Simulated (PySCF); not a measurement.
Highest harmonic wavenumber (cm⁻¹) of eight compounds of closed-shell metals: PBE-D3(BJ) beside PBE0-D3(BJ), computed with PySCF for isolated molecules in the bases named; differences from unrounded values. The eight are the first of their class met in an unordered collection, after screening for sound electronic states; none was chosen by its value. Each level has its own optimised geometry.

```tsv
molecule	basis	PBE0-D3(BJ)	PBE-D3(BJ)	difference
Al(Me)2(PH2) (C2H8AlP), SMILES [CH3][Al]([CH3])[PH2]	def2-SVP	3157	3072	-85
Ga(OH)3(OH2) (GaH5O4), SMILES O.[OH][Ga]([OH])[OH] (of its parts, which are bonded in the computed structure), neutral, multiplicity 1	def2-SVP	3934	3748	-186
CH5NOZn, SMILES C[O][Zn][NH2]	def2-SVP	3659	3496	-163
Al(Cl)2(OMe) (CH3AlCl2O), SMILES C[O][Al]([Cl])[Cl]	def2-SVP	3116	3014	-102
GaFClBr, SMILES [F][Ga]([Br])[Cl]	def2-SVP	731	697	-33
H4O2SiZn, SMILES [OH][Zn][O][SiH3]	def2-SVP	3915	3724	-192
C3H8MgO, SMILES [Mg]([OH])[CH](C)C	def2-SVP	4097	3905	-192
Al(Cl)2(SMe) (CH₃AlCl₂S), SMILES C[S][Al]([Cl])[Cl]	def2-SVP	3200	3107	-93
```

PBE-D3(BJ) lies below PBE0-D3(BJ) in 8 and above it in 0 of the eight; the mean signed difference is -131 and the largest -192 cm⁻¹.
